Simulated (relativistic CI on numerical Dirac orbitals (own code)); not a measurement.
Lr42+: sensitivity of the levels to the model

Base calculation: Dirac-Coulomb-Breit CI, orbitals from a KLI potential per configuration, QED by a radiative potential, unscaled Slater integrals.

Configurations in the expansion (outside the closed core [Kr]): 4d10.4f14.5s, 4d10.4f14.5p, 4d10.4f14.5d, 4d10.4f13.5s2, 4d10.4f14.5f, 4d10.4f12.5s.5p2, 4d10.4f14.5g, 4d10.4f13.5s.5p, 4d10.4f13.5p2, 4d10.4f12.5s2.5p, 4d10.4f12.5s.5d2, 4d10.4f13.5p.5d, 4d10.4f13.5s.5d, 4d10.4f14.6s, 4d10.4f12.5s2.5d, 4d9.4f14.5s2. Levels of other configurations are missing.

Variants: (1) P86 correlation estimate; (2) configuration mixing switched off. Shifts of the energy above 4d10.4f14.5s 2S_1/2, in eV, for the lowest level and the first level of each name with at least 55 % of one term (blank where a level changes its place among those of its configuration and J or its character, or is not in the variant):

| Level | Base | Δ(1) | Δ(2) |
| --- | --- | --- | --- |
| 4d10.4f14.5s 2S_1/2 | 0.000 | 0.000 | 0.000 |
| 4d10.4f14.5p 2P°_1/2 | 93.021 | +0.283 | -0.172 |
| 4d10.4f14.5p 2P°_3/2 | 251.123 | +0.283 | -0.172 |
| 4d10.4f13.5s2 2F°_7/2 | 291.380 | +1.308 | +0.920 |
| 4d10.4f13.5s2 2F°_5/2 | 314.397 | +1.308 | +0.921 |
| 4d10.4f14.5d 2D_3/2 | 392.468 | +0.549 | -0.005 |
| 4d10.4f13.5s.5p 4G_5/2 | 397.010 | +1.561 | -0.022 |
| 4d10.4f14.5d 2D_5/2 | 421.195 | +0.539 | -0.181 |
| 4d10.4f13.5s.5p 4G_11/2 | 532.816 | +1.561 | +0.084 |
| 4d10.4f13.5s.5p 2D_3/2 | 534.629 | +1.561 | +0.111 |
| 4d10.4f13.5s.5p 4F_9/2 | 536.413 | +1.561 | +0.019 |
| 4d10.4f13.5s.5p 4D_1/2 | 554.315 | +1.561 | +0.128 |
| 4d10.4f13.5s.5p 4D_3/2 | 556.457 | +1.561 | +0.107 |
| 4d10.4f13.5s.5p 2F_5/2 | 572.509 | +1.562 | +0.911 |
| 4d10.4f14.5f 2F°_5/2 | 593.623 | +0.601 | -0.193 |
| 4d10.4f14.5f 2F°_7/2 | 601.268 | +0.601 | -0.159 |
| 4d10.4f13.5p2 2H°_11/2 | 633.335 | +1.786 | +2.027 |
| 4d10.4f13.5p2 2P°_3/2 | 633.390 | +1.786 | +2.097 |
| 4d10.4f13.5p2 2D°_5/2 | 634.648 | +1.786 | +1.899 |
| 4d10.4f13.5p2 2G°_9/2 | 636.928 | +1.786 | +1.761 |
| 4d10.4f13.5p2 4F°_3/2 | 653.363 | +1.785 | +0.148 |
| 4d10.4f13.5p2 2P°_1/2 | 655.879 | +1.786 | +2.050 |

At this charge energies of transitions that change n are usually good to better than 1 %, and those within a shell (Δn = 0) to a few per cent.

Ionisation energy from the two ground configurations alone: base 1813.16 eV; P86 correlation estimate 1814 eV. The NIST ASD value (theoretical) is 1810 eV.

LS names give the leading component of a level, which can be under half, so a name can repeat, a term be missing and a line seem to break the LS rules.

Run times: 3 timed runs behind this took 2.8 s of wall time each, on one thread (processor not recorded).
